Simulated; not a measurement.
Reactions of C9H20, SMILES `CC(C)C(C)(C)C(C)C`.

Gas-phase electronic energies from the program, PBE0-D4/def2-TZVP geometries. CBS: MP2 limit from def2 TZ/QZ plus the TZ coupled-cluster correction, frozen cores. This one scheme is used for every species. Functionals use def2-TZVPP. Triplets are unrestricted, without spin–orbit coupling. For Ge, Ti outer-core shells are correlated without core-valence functions, which leaves a few kJ/mol of doubt a bond. Scalar relativity is left out up to krypton. One conformer a species, not always the lowest.

```tsv
reaction	B2PLYP (eV)	ωB97X-V (eV)	PBE0-D4 (eV)	PBE-D4 (eV)	CCSD(T)/CBS(def2) (eV)
`CC(C)C(C)(C)C(C)C` + H₂ → `CC(C)C(C)C` + propane	-0.93	-0.73	-0.77	-0.74	-0.65
`CC(C)C(C)(C)C(C)C` + ethane → `CCC(C)(C)C(C)C` + propane	-0.12	-0.08	-0.08	-0.08	-0.06
`CC(C)C(C)(C)C(C)C` + H₂ → `CCC(C)(C)C(C)C` + CH₄	-0.89	-0.79	-0.80	-0.78	-0.76
`CC(C)C(C)(C)C(C)C` + `[NH2][Ge]([Cl])([Cl])[Cl]` → `CC(C)[NH][Ge]([Cl])([Cl])[Cl]` + `CC(C)C(C)C`	-0.05	0.04	0.02	0.01	0.09
`CC(C)C(C)(C)C(C)C` → `CC(C)C(C)C(C)C` + `[CH2]` (triplet)	4.34	4.61	4.46	4.55	4.55
`CC(C)C(C)(C)C(C)C` + `CCCCC(=O)O` → `CCCCC(=O)OC(C)C` + `CC(C)C(C)C`	-0.04	0.04	0.08	0.06	0.13
`CC(C)C(C)(C)C(C)C` + H₂ → `CC(C)C(C)C(C)C` + CH₄	-0.84	-0.72	-0.74	-0.72	-0.67
`CC(C)C(C)(C)C(C)C` + `NC(N)=S` → `CNC(N)=S` + `CCC(C)(C)C(C)C`	0.10	0.14	0.13	0.13	0.19
`CC(C)C(C)(C)C(C)C` + `[NH2][Ti]([Cl])([Cl])[Cl]` → `CC(C)[NH][Ti]([Cl])([Cl])[Cl]` + `CC(C)C(C)C`	-0.21	-0.08	-0.11	-0.13	-0.08
`CC(C)C(C)(C)C(C)C` + `O[SiH2]O[SiH](O)O` → `CO[SiH2]O[SiH](O)O` + `CC(C)C(C)C(C)C`	0.45	0.51	0.53	0.51	0.61
```

Largest T1 diagnostic: 0.025, for `[NH2][Ti]([Cl])([Cl])[Cl]`.

Wall-clock times of runs on species here (2 to 29 atoms): PBE-D4/def2-TZVPP single point (19 runs), 0.1 to 16 s each on 2 to 6 threads, plus one NVIDIA H100 GPU for 10 of the runs; PBE0-D4/def2-TZVP vibrational analysis (10 runs), 0.15 s to 6.7 min each on 2 to 5 threads, plus one NVIDIA H100 GPU for 2 of the runs. They ran on various AMD EPYC and Arm Neoverse processors (where recorded). Some hosts and some GPUs were shared, so the times are rough. The program was a development build.
